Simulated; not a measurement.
Reaction (redistribution): `[SiH3][N]([SiH3])[In]([Cl])[Cl]` + `O=C=[N][AlH2]` → `O=C=[N][In]([Cl])[Cl]` + `[AlH2][N]([SiH3])[SiH3]`

Computed with an electronic-structure code on PBE0-D4/def2-TZVP structures; ΔE is electronic, products minus reactants. CCSD(T)/CBS adds triple-zeta CCSD(T) − MP2 to the extrapolated MP2 energy (def2 sets, frozen cores). DFT in def2-TZVPP. B3LYP here is the variant with VWN-RPA as its local correlation; programs differ in this. HSE06 is defined as in plane-wave codes. def2 core potentials past Kr. For In outer-core shells are correlated without core-valence functions, which leaves a few kJ/mol of doubt a bond. One conformer a species, not always the lowest.

```
             level  ΔE (kcal/mol)  difference from CCSD(T)/CBS
       LDA (SPW92)            3.8                         -0.9
            PBE-D4            3.3                         -1.4
         revPBE-D4            2.7                         -2.0
           BLYP-D4            4.1                         -0.6
         r2SCAN-D4            3.7                         -1.0
            B97M-V            3.7                         -1.0
           PBE0-D4            3.4                         -1.3
          B3LYP-D4            4.3                         -0.4
        r2SCAN0-D4            3.7                         -1.0
          HSE06-D4            3.4                         -1.3
          BHLYP-D4            4.6                         -0.1
      CAM-B3LYP-D4            4.2                         -0.5
           ωB97X-V            3.6                         -1.1
           ωB97M-V            3.5                         -1.2
          PBE-QIDH            3.6                         -1.1
               PBE            2.9                         -1.8
            revPBE            2.6                         -2.1
              BLYP            3.6                         -1.1
            r2SCAN            3.6                         -1.1
              PBE0            3.0                         -1.7
             B3LYP            3.7                         -1.0
           r2SCANh            3.6                         -1.1
             HSE06            3.0                         -1.7
             BHLYP            3.7                         -1.0
         CAM-B3LYP            3.7                         -1.0
           LC-ωPBE            2.9                         -1.8
RPA@PBE/def2-TZVPP            3.8                         -0.9
       HF/def2-SVP            5.7                          1.0
      MP2/def2-SVP            5.1                          0.4
     CCSD/def2-SVP            5.0                          0.3
     HF/def2-TZVPP            3.2                         -1.5
    MP2/def2-TZVPP            4.8                          0.1
SCS-MP2/def2-TZVPP            4.4                         -0.3
   CCSD/def2-TZVPP            4.0                         -0.7
CCSD(T)/def2-TZVPP            3.9                         -0.8
     HF/def2-QZVPP            3.1                         -1.6
    MP2/def2-QZVPP            5.2                          0.5
      HF/CBS(def2)            3.1                         -1.6
     MP2/CBS(def2)            5.6                          0.9
    CCSD/CBS(def2)            4.8                          0.1
       CCSD(T)/CBS            4.7                            0
```

Largest T1 diagnostic among the species: 0.016.

Leaving LDA and LC-ωPBE aside and taking each functional with its dispersion term where it has one, the values spread over 2.0 kcal/mol, from revPBE-D4 to BHLYP-D4. LDA lies +0.8 kcal/mol from PBE without D4.

CCSD(T)/CBS has its own doubt, a few kJ/mol and more with outer-core shells, so smaller differences from it don't rank the levels.

Wall-clock times of runs on species here (6 to 12 atoms): BLYP-D4/def2-TZVPP single point (4 runs), 1.2 to 2.6 s each on 2 to 4 threads, plus one NVIDIA H100 GPU for one of the runs; CCSD(T)/def2-SVP single point (4 runs), 1.4 to 4.8 s each on 2 to 4 threads, plus one NVIDIA H100 GPU for one of the runs; CAM-B3LYP-D4/def2-TZVPP single point (4 runs), 1.7 to 4.6 s each on 2 to 4 threads, plus one NVIDIA H100 GPU for one of the runs; r2SCAN0-D4/def2-TZVPP single point (4 runs), 2.6 to 4.6 s each on 2 to 4 threads, plus one NVIDIA H100 GPU for one of the runs; MP2/def2-QZVPP single point (4 runs), 4.4 to 14 s each on 2 to 4 threads, plus one NVIDIA H100 GPU for one of the runs; PBE0-D4/def2-TZVP vibrational analysis (4 runs), 50 to 96 s each on 2 to 4 threads, plus one NVIDIA H100 GPU for one of the runs. They ran on various AMD EPYC, Arm Neoverse and Intel Xeon processors (where recorded). Some hosts and some GPUs were shared, and the program was a development build.
